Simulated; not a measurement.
The numbers below are computed, except where a source is named.
Species: the cobalt ion Co3+. Configuration: [Ne] 3s1.5 3p6 3d6 4p0.5 (fractional occupations, a model configuration). Level of theory: scalar-relativistic Kohn-Sham, LDA (Slater exchange, Perdew-Wang correlation), spin-polarised, spherical densities, point nucleus; open shells are filled with parallel spins first (a radial shooting solver on a logarithmic mesh with Libxc functionals).

Normalised radial functions P(r) = r R(r), r in bohr:

```
   r/bohr * 3p up, o 3d down, + 4p up (the largest magnitude, 1.21, reaches the edge; | marks zero, & curves that meet)
 0.008042                             &
  0.00914                             &
  0.01047                             &*
    0.012                             &*
  0.01363                             &*
  0.01562                             &*
   0.0179                             &*
  0.02034                             o+*
   0.0233                             o+*
  0.02649                             o+ *
  0.03035                             o+ *
  0.03477                             o+  *
  0.03951                             o +  *
  0.04527                             o +   *
  0.05145                             o +    *
  0.05895                             |o +    *
  0.06753                             |o +     *
  0.07676                             |o  +      *
  0.08794                             |o  +       *
   0.1007                             | o  +       *
   0.1145                             |  o +        *
   0.1312                             |   o+        *
   0.1491                             |    &        *
   0.1708                             |   + o      *
   0.1957                             |   +   o  *
   0.2224                             |  +    *o
   0.2548                             |+  *      o
    0.292                            &|             o
   0.3318                       *  +  |               o
   0.3802                 *      +    |                 o
   0.4321           *           +     |                   o
    0.495       *             +       |                    o
   0.5672   *                 +       |                     o
   0.6446  *                  +       |                      o
   0.7385  *                    +     |                     o
   0.8394    *                    +   |                    o
   0.9616        *                   +|                   o
    1.102            *                |  +              o
    1.252                *            |      +       o
    1.435                    *        |          + o
    1.644                       *     |         o   +
    1.868                         *   |       o       +
     2.14                           * |    o          +
    2.432                            *|   o           +
    2.787                             * o           +
    3.193                             *o         +
    3.629                             *o      +
    4.157                             &     +
    4.763                             &  +
    5.413                             & +
    6.202                             &+
    7.049                             &
    8.076                             &
```

3p up: eigenvalue -111.13 eV, 1 radial node at r = 0.284 bohr, <r> = 0.797 bohr, 90 % of the charge inside 1.22 bohr. 3d down: eigenvalue -47.098 eV, 0 radial nodes, <r> = 0.929 bohr, 90 % of the charge inside 1.56 bohr. 4p up: eigenvalue -27.342 eV, 2 radial nodes at r = 0.276, 0.986 bohr, <r> = 2.41 bohr, 90 % of the charge inside 3.53 bohr.

Timing: the calculation behind this took 0.17 s (wall time) on one thread (processor not recorded).
